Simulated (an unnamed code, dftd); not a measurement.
System: H3BPO, charge 0, doublet. H3BPO (SMILES [O]BP, doublet).
B3LYP-D3(BJ)/def2-TZVP minimum from the unnamed code:
```xyz
6

B      0.2152    -1.0062     0.2860
H      0.1787    -2.0308    -0.3249
O      0.4168    -0.6645     1.4786
P     -0.1837     0.6842    -0.8189
H     -0.2452     1.6307     0.2305
H     -1.5879     0.4843    -0.8802
```
Charge 0, spin multiplicity 2.

Wanted: atomisation energy (electronic, to ground-state atoms), in kcal/mol. Radicals and triplets start from unrestricted determinants; spin-orbit coupling is neglected. Correlated methods leave the cores frozen. Rows without X2C or -DK are non-relativistic. CBS(X,Y): correlation extrapolated as X^-3, Hartree-Fock from the larger set. A bracket is a step between two methods taken in the basis named. The functionals are non-relativistic, so their misses hold any scalar relativity. 'core' is core correlation in cc-pwCVTZ (1s frozen past Ne), 'X2C' scalar relativity in cc-pVTZ-DK, both at CCSD(T). Where a partner has so few electrons that a lower coupled-cluster level is exact, that level stands in. The UHF reference of H3BOP ([O]BP, doublet) is spin-contaminated (<S^2> up to 0.05 over the pure value in the sets run).

Compared with CCSD(T)/CBS(cc-pV(T+d)Z,cc-pV(Q+d)Z) + [CCSDT(Q) - CCSD(T)]/cc-pV(D+d)Z + core + X2C (unnamed code): 464.8 kcal/mol.

Costs are rough ratios of core time, to one figure, on one kind of shared machine, summed over the single points of the molecules; atoms, geometries and frequencies are left out. The first row took roughly 5 core seconds; short runs hold start-up time.

| level | program | cost relative to the first row | difference (kcal/mol) |
|---|---|---|---|
| PBE-D3(BJ)/def2-TZVPD | unnamed code + dftd3 | 1 | 19.2 |
| B3LYP-D4/def2-TZVPD | unnamed code + dftd4 | 1 | 8.5 |
| r2SCANh-D4/def2-TZVPD | unnamed code + dftd4 | 2 | 4.0 |
| CCSD(T)/aug-cc-pV(D+d)Z | unnamed code | 10 | -40.1 |
| CCSD(T)/cc-pV(T+d)Z | unnamed code | 20 | -17.5 |
| CCSDT(Q)/cc-pV(D+d)Z | unnamed code | 200 | -41.3 |

The dearest row costs roughly 200 times the first. Costs within a factor of two don't rank. The table holds for this case alone.
